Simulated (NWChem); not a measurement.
|  | SMILES | formula | geometry optimised at |
|---|---|---|---|
| A | C(=O)[Si@@H](O)F | CH3FO2Si | PBE0/def2-SVP |
| B | C#C/C=N/C=O | C4H3NO | PBE0/def2-SVP |
| C | O=C(O)[SiH2]F | CH3FO2Si | PBE0/def2-SVP |
| D | F[SiH]1OCO1 | CH3FO2Si | PBE0/def2-SVP |

Question: Rank by dipole moment, lowest first, as NWChem gives it at PW6B95/def2-TZVP. Flexible species stand in one conformer each, which need not be the lowest.

Answer: C (0.44 D), D (1.22 D), A (1.81 D), B (2.96 D)
